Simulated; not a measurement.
CH5AlOSiTe can be A, `C[SiH]1[O][Al]1[TeH]`, or B, `[TeH]C1[O][AlH][SiH2]1`.

Program: an electronic-structure code. Geometries: PBE0-D4/def2-TZVP. ΔE: electronic, gas phase. CCSD(T)/CBS is the MP2 limit (def2-TZVPP, def2-QZVPP) plus CCSD(T) − MP2 in def2-TZVPP, frozen cores. DFT in def2-TZVPP. B3LYP here is the variant with VWN-RPA as its local correlation; programs differ in this. def2 core potentials past Kr. For Te outer-core shells are correlated without core-valence functions, which leaves a few kJ/mol of doubt a bond.

(1) Which is lower in electronic energy at CCSD(T)/CBS, and by how much? (Best estimate.)

(2) Give E(B) − E(A) in kJ/mol with CCSD(T)/def2-TZVPP, r2SCAN-D4, CCSD/def2-TZVPP, B3LYP-D4, B2PLYP, HF/def2-TZVPP, PBE-D4. (Best estimate.)

Largest T1 diagnostic: 0.015.

Answers

(1) The program gave: A, by 251.6 kJ/mol.

(2) The program gave: CCSD(T)/def2-TZVPP 250.1, r2SCAN-D4 261.0, CCSD/def2-TZVPP 252.9, B3LYP-D4 244.6, B2PLYP 257.1, HF/def2-TZVPP 266.1, PBE-D4 241.3. None reverses the order clearly.

The D4 term adds −11.6 kJ/mol with B3LYP and −5.7 kJ/mol with PBE0; it sums over pairs of atoms, weighted by their polarisabilities, and B3LYP, whose exchange is more repulsive, gets the larger term. In def2-TZVPP, CCSD(T) changes the Hartree–Fock value by −16.1 kJ/mol (the triples alone add −2.8 kJ/mol) and MP2 changes it by −7.3 kJ/mol.

Wall times of runs on species here (10 atoms): PBE-D4/def2-TZVPP single point (2 runs), 3.5 to 3.6 s each; r2SCAN-D4/def2-TZVPP single point (2 runs), 6.5 to 8 s each; MP2/def2-QZVPP single point (2 runs), 29 to 32 s each; CCSD(T)/def2-TZVPP single point (2 runs), 5 to 5.2 min each. They ran on 4 threads of Arm Neoverse V1. The hosts were shared, so the times are rough. The program was a development build.
